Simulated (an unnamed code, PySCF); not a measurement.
Molecule: MgO, net charge 0, singlet state. 
Structure (B3LYP-D3(BJ)/def2-TZVP (unnamed code) minimum search):
```
Mg
O 1 1.7394
```
Charge 0, spin multiplicity 1.

Property: vertical electron affinity (to the doublet state of charge -1; the negative RI-MP2 value reflects the failure of second-order perturbation theory on these references, as every other level binds the electron; each state is the SCF solution reached for its spin; for the doublet the UHF reference is strongly spin-contaminated, with ⟨S²⟩ = 1.17 in def2-QZVPPD, and T1 is 0.178; for the singlet the Hartree-Fock reference is unstable and T1 is 0.049), in eV. Conventions: valence correlation only, UHF/UKS for unpaired electrons, spin-orbit terms neglected. Non-relativistic. 

| level | program | vertical electron affinity (eV) |
|---|---|---|
| RI-HF/def2-TZVPPD | unnamed code | 2.75 |
| RI-HF/def2-QZVPPD | unnamed code | 2.76 |
| SVWN5/def2-TZVPD | unnamed code | 1.85 |
| PBE/def2-TZVPD | unnamed code | 1.78 |
| r2SCAN/def2-TZVPD | unnamed code | 1.90 |
| B3LYP/def2-TZVPD | unnamed code | 1.89 |
| PBE0/def2-TZVPD | unnamed code | 1.91 |
| BHLYP/def2-TZVPD | unnamed code | 1.94 |
| M06-2X/def2-TZVPD | PySCF | 1.95 |
| CAM-B3LYP/def2-TZVPD | unnamed code | 1.97 |
| wB97M-V/def2-TZVPD | unnamed code | 1.76 |
| wB97X-V/def2-TZVPD | unnamed code | 1.88 |
| B2PLYP/def2-TZVPD | unnamed code | 1.37 |
| RI-MP2/def2-QZVPPD | unnamed code | -0.15 |
| CCSD/def2-SVPD | unnamed code | 1.64 |
| CCSD/def2-TZVPPD | unnamed code | 1.61 |
| CCSD/def2-QZVPPD | unnamed code | 1.65 |
| CCSD(T)/def2-SVPD | unnamed code | 1.54 |
| CCSD(T)/def2-TZVPPD | unnamed code | 1.45 |
| CCSD(T)/def2-QZVPPD | unnamed code | 1.39 |
